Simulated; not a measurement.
The numbers below are computed, except where a source is named.
No62+, configuration [Kr] 4d4.

Code: a radial shooting solver on a logarithmic mesh with Libxc functionals. Model: scalar-relativistic Kohn-Sham, PBE, spin-polarised, spherical densities, finite nucleus; open shells are filled with parallel spins first (spin-orbit coupling, left out, can overturn this in heavy ions); Fermi nuclear charge, rms radius 5.9 fm (estimated from 0.836 A^(1/3) + 0.57 fm).

Energy parts (eV):
total: -908473.96
kinetic: 1141962.77
electron-nucleus: -2199084.95
Hartree: 160056.64
exchange-correlation: -11408.42

Orbitals (lengths in bohr, moments of r in powers of bohr; r(max) is where P^2 peaks):
[
 {"orbital": "1s up", "occ.": "1", "eigenvalue (eV)": "-153598.9", "r(max)": "0.006634", "<r^2>": "0.0001927"},
 {"orbital": "1s down", "occ.": "1", "eigenvalue (eV)": "-153598.7", "r(max)": "0.006633", "<r^2>": "0.0001927"},
 {"orbital": "2s up", "occ.": "1", "eigenvalue (eV)": "-32866.89", "r(max)": "0.04084", "<r^2>": "0.002834"},
 {"orbital": "2s down", "occ.": "1", "eigenvalue (eV)": "-32859.96", "r(max)": "0.04083", "<r^2>": "0.002834"},
 {"orbital": "2p up", "occ.": "3", "eigenvalue (eV)": "-26910.59", "r(max)": "0.03611", "<r^2>": "0.002701"},
 {"orbital": "2p down", "occ.": "3", "eigenvalue (eV)": "-26904.36", "r(max)": "0.03611", "<r^2>": "0.002700"},
 {"orbital": "3s up", "occ.": "1", "eigenvalue (eV)": "-11146.90", "r(max)": "0.1160", "<r^2>": "0.01786"},
 {"orbital": "3s down", "occ.": "1", "eigenvalue (eV)": "-11143.27", "r(max)": "0.1160", "<r^2>": "0.01785"},
 {"orbital": "3p up", "occ.": "3", "eigenvalue (eV)": "-9514.683", "r(max)": "0.1212", "<r^2>": "0.01988"},
 {"orbital": "3p down", "occ.": "3", "eigenvalue (eV)": "-9510.651", "r(max)": "0.1212", "<r^2>": "0.01986"},
 {"orbital": "3d up", "occ.": "5", "eigenvalue (eV)": "-8356.935", "r(max)": "0.09935", "<r^2>": "0.01655"},
 {"orbital": "3d down", "occ.": "5", "eigenvalue (eV)": "-8350.818", "r(max)": "0.09940", "<r^2>": "0.01654"},
 {"orbital": "4s up", "occ.": "1", "eigenvalue (eV)": "-5204.242", "r(max)": "0.2473", "<r^2>": "0.07104"},
 {"orbital": "4s down", "occ.": "1", "eigenvalue (eV)": "-5186.410", "r(max)": "0.2472", "<r^2>": "0.07106"},
 {"orbital": "4p up", "occ.": "3", "eigenvalue (eV)": "-4611.131", "r(max)": "0.2646", "<r^2>": "0.08111"},
 {"orbital": "4p down", "occ.": "3", "eigenvalue (eV)": "-4593.607", "r(max)": "0.2646", "<r^2>": "0.08122"},
 {"orbital": "4d up", "occ.": "4", "eigenvalue (eV)": "-4150.843", "r(max)": "0.2603", "<r^2>": "0.08093"},
 {"orbital": "4d down", "occ.": "0", "eigenvalue (eV)": "-4133.251", "r(max)": "0.2602", "<r^2>": "0.08106"}
]

The highest occupied level is 4d up at -4150.8 eV. The density falls to 0.001 e/bohr^3 at r = 0.74 bohr. The electron density at the nucleus is 1.636e+07 e/bohr^3 (large components only).

Timing: the run behind this took 0.19 s of wall time on one thread (processor not recorded).
